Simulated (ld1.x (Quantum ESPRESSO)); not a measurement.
## Logarithmic derivatives: bismuth (Bi), TM

bismuth (Bi), norm-conserving Troullier–Martins (Kleinman–Bylander form), made with ld1.x (Quantum ESPRESSO) 7.5 (revPBE, scalar-relativistic). Core [Kr] 4d10 4f14 5s2, reference 5p6 5d10 6s1 6p4. Waves: 5p (bound): rc 1.00 bohr; 5d (bound): rc 1.85 bohr; 6s (bound): rc 1.55 bohr. Local part: the s channel. Core correction: a·sin(br)/r model core, default radius (core density twice the valence density).

Occupied shells without a wave of their own: 6p. They enter only through the test configuration that unscreens the potential, and ld1.x also counts them in the model core charge.

The phase is arctan(r·u′/u) with u = r·R(r), unwrapped; energies in Ry, scanned from -9 to 5 Ry. A pole is an energy at which the radial function vanishes at the test radius. The pseudo phase is shifted by a multiple of π to meet the all-electron one at the reference energy, and phase errors are pseudo minus all-electron; the curves can meet again beyond the range given. Levels narrower than the energy grid can be missing from the lists of poles.

| channel | radius (bohr) | reference energy (Ry) | poles, all-electron | poles, pseudo | unbroken range about the reference energy with phases within 0.05 rad | phase error 1 Ry above the reference energy (rad) |
| --- | --- | --- | --- | --- | --- | --- |
| s | 1.99 | -1.13 | 3.17 | 1.76 | below 1.0 | -0.018 |
| p | 1.99 | -7.17 | -7.03 | -7.03 | below -2.1 | +0.004 |
| d | 1.99 | -2.11 | -1.46 | -1.45 | below 1.6 | +0.006 |

The potential misses its own reference levels by up to 1.3 eV, so it is not fit for use. ld1.x takes every shell without a wave as core, so the model core holds the 6p electrons as well and exchange and correlation see them twice. This cancels in the reference configuration, but the file is broken for other ones, and its errors say nothing about a proper core correction.

Phases in the p channel:

| E (Ry) | all-electron | pseudo |
| --- | --- | --- |
| -9.00 | 1.362 | 1.365 |
| -8.76 | 1.355 | 1.357 |
| -8.52 | 1.345 | 1.347 |
| -8.28 | 1.331 | 1.334 |
| -8.04 | 1.310 | 1.314 |
| -7.80 | 1.273 | 1.277 |
| -7.56 | 1.175 | 1.181 |
| -7.32 | 0.224 | 0.242 |
| -7.08 | -1.529 | -1.529 |
| -6.84 | -1.660 | -1.658 |
| -6.60 | -1.705 | -1.702 |
| -6.36 | -1.729 | -1.725 |
| -6.12 | -1.746 | -1.741 |
| -5.88 | -1.758 | -1.753 |
| -5.64 | -1.770 | -1.764 |
| -5.40 | -1.780 | -1.773 |
| -5.16 | -1.789 | -1.782 |
| -4.92 | -1.799 | -1.790 |
| -4.68 | -1.808 | -1.798 |
| -4.44 | -1.818 | -1.807 |
| -4.20 | -1.828 | -1.816 |
| -3.96 | -1.839 | -1.825 |
| -3.72 | -1.851 | -1.835 |
| -3.48 | -1.864 | -1.845 |
| -3.24 | -1.878 | -1.856 |
| -3.00 | -1.893 | -1.868 |
| -2.76 | -1.911 | -1.881 |
| -2.52 | -1.930 | -1.895 |
| -2.28 | -1.953 | -1.911 |
| -2.04 | -1.978 | -1.928 |
| -1.80 | -2.009 | -1.947 |
| -1.56 | -2.044 | -1.969 |
| -1.32 | -2.087 | -1.994 |
| -1.08 | -2.140 | -2.023 |
| -0.84 | -2.206 | -2.057 |
| -0.60 | -2.290 | -2.096 |
| -0.36 | -2.399 | -2.143 |
| -0.12 | -2.542 | -2.200 |
| 0.12 | -2.731 | -2.269 |
| 0.36 | -2.969 | -2.354 |
| 0.60 | -3.243 | -2.461 |
| 0.84 | -3.519 | -2.595 |
| 1.08 | -3.760 | -2.761 |
| 1.32 | -3.951 | -2.960 |
| 1.56 | -4.096 | -3.183 |
| 1.80 | -4.207 | -3.411 |
| 2.04 | -4.292 | -3.622 |
| 2.28 | -4.359 | -3.802 |
| 2.52 | -4.413 | -3.949 |
| 2.76 | -4.457 | -4.067 |
| 3.00 | -4.493 | -4.161 |
| 3.24 | -4.524 | -4.237 |
| 3.48 | -4.551 | -4.298 |
| 3.72 | -4.574 | -4.349 |
| 3.96 | -4.594 | -4.391 |
| 4.20 | -4.612 | -4.427 |
| 4.44 | -4.628 | -4.458 |
| 4.68 | -4.643 | -4.484 |
| 4.92 | -4.656 | -4.508 |

Time and hardware: the calculation behind this took 1.9 s on one thread (processor not recorded).
